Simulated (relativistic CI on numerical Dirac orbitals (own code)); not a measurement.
**Inner-shell lines of S⁵⁺**

Method of calculation: Dirac-Coulomb-Breit CI, KLI orbitals optimised for each configuration, a model potential for QED, valence Slater integrals scaled by 0.9 (own radial code, finite nucleus).

CI space (outside the closed core 1s2 2s2): 2p6.3s, 2p5.3s2, 2p5.3s.3d, 2p5.3s.4s, 2p5.3s.3p, 2p6.3p, 2p5.3p.4s. Levels of other configurations are missing.

The table holds the strongest lines. The upper levels have an inner-shell vacancy. Auger decay, open to those above the ionisation limit, is not computed, and radiative decays to configurations outside the model are missing too. Absolute energies can be off by a few tenths of a per cent, so close lines can change order. LS names give the leading component, which can be well under half, for lower levels too. Brackets number the levels in order of energy.

```
E (eV)                   Upper               Lower   A (s⁻¹)  gA (s⁻¹)
161.59    2p5.3s.3p 4D_3/2 [9]  2p6.3p 2P°_1/2 [2]  5.76e+09  2.30e+10
162.15   2p5.3s.3p 4P_5/2 [11]  2p6.3p 2P°_3/2 [3]  7.93e+09  4.76e+10
162.38   2p5.3s.3p 4P_3/2 [12]  2p6.3p 2P°_3/2 [3]  1.51e+10  6.04e+10
162.53   2p5.3s.3p 4P_3/2 [12]  2p6.3p 2P°_1/2 [2]  8.62e+09  3.45e+10
163.15   2p5.3s.3p 2D_3/2 [14]  2p6.3p 2P°_1/2 [2]  2.62e+10  1.05e+11
163.24   2p5.3s.3p 2P_1/2 [15]  2p6.3p 2P°_3/2 [3]  2.23e+10  4.45e+10
163.39   2p5.3s.3p 2P_1/2 [15]  2p6.3p 2P°_1/2 [2]  2.69e+10  5.38e+10
163.40   2p5.3s.3p 2D_5/2 [16]  2p6.3p 2P°_3/2 [3]  4.20e+10  2.52e+11
163.56   2p5.3s.3p 2P_3/2 [17]  2p6.3p 2P°_3/2 [3]  3.36e+10  1.35e+11
163.71   2p5.3s.3p 2P_3/2 [17]  2p6.3p 2P°_1/2 [2]  1.33e+10  5.30e+10
165.18     2p5.3s2 2P°_3/2 [4]   2p6.3s 2S_1/2 [1]  4.38e+10  1.75e+11
165.22   2p5.3s.3p 2S_1/2 [18]  2p6.3p 2P°_3/2 [3]  4.06e+10  8.11e+10
165.38   2p5.3s.3p 2S_1/2 [18]  2p6.3p 2P°_1/2 [2]  3.09e+10  6.19e+10
166.41     2p5.3s2 2P°_1/2 [5]   2p6.3s 2S_1/2 [1]  4.39e+10  8.79e+10
168.57   2p5.3s.3p 2D_5/2 [19]  2p6.3p 2P°_3/2 [3]  1.99e+10  1.19e+11
169.31   2p5.3s.3p 2D_3/2 [20]  2p6.3p 2P°_1/2 [2]  1.79e+10  7.17e+10
170.07   2p5.3s.3p 2P_3/2 [21]  2p6.3p 2P°_3/2 [3]  2.01e+10  8.06e+10
170.21   2p5.3s.3p 2P_1/2 [22]  2p6.3p 2P°_3/2 [3]  1.28e+10  2.56e+10
170.36   2p5.3s.3p 2P_1/2 [22]  2p6.3p 2P°_1/2 [2]  1.08e+10  2.16e+10
195.94  2p5.3s.3d 4D°_1/2 [33]   2p6.3s 2S_1/2 [1]  3.75e+10  7.51e+10
196.06  2p5.3s.3d 4D°_3/2 [34]   2p6.3s 2S_1/2 [1]  3.32e+10  1.33e+11
196.71  2p5.3s.3d 2D°_3/2 [36]   2p6.3s 2S_1/2 [1]  1.86e+10  7.46e+10
197.20  2p5.3s.3d 2P°_1/2 [39]   2p6.3s 2S_1/2 [1]  2.39e+10  4.78e+10
197.39  2p5.3s.3d 2P°_3/2 [40]   2p6.3s 2S_1/2 [1]  7.51e+10  3.00e+11
199.10  2p5.3s.3d 2D°_3/2 [43]   2p6.3s 2S_1/2 [1]  4.51e+11  1.80e+12
199.47  2p5.3s.3d 2P°_1/2 [44]   2p6.3s 2S_1/2 [1]  1.02e+12  2.03e+12
200.10  2p5.3s.3d 2P°_3/2 [46]   2p6.3s 2S_1/2 [1]  4.98e+11  1.99e+12
212.11   2p5.3p.4s 2S_1/2 [55]  2p6.3p 2P°_3/2 [3]  1.06e+10  2.12e+10
213.37  2p5.3s.4s 2P°_3/2 [51]   2p6.3s 2S_1/2 [1]  1.01e+10  4.04e+10
213.51   2p5.3p.4s 2D_5/2 [60]  2p6.3p 2P°_3/2 [3]  1.32e+10  7.91e+10
213.60   2p5.3p.4s 2D_3/2 [61]  2p6.3p 2P°_3/2 [3]  5.77e+09  2.31e+10
213.75   2p5.3p.4s 2D_3/2 [61]  2p6.3p 2P°_1/2 [2]  7.36e+09  2.94e+10
214.68   2p5.3p.4s 2D_5/2 [67]  2p6.3p 2P°_3/2 [3]  7.35e+09  4.41e+10
214.77   2p5.3p.4s 2P_3/2 [68]  2p6.3p 2P°_3/2 [3]  5.77e+09  2.31e+10
215.21   2p5.3p.4s 2P_3/2 [69]  2p6.3p 2P°_3/2 [3]  9.40e+09  3.76e+10
```

The run behind this took 0.2 s (wall time) on one thread (processor not recorded).
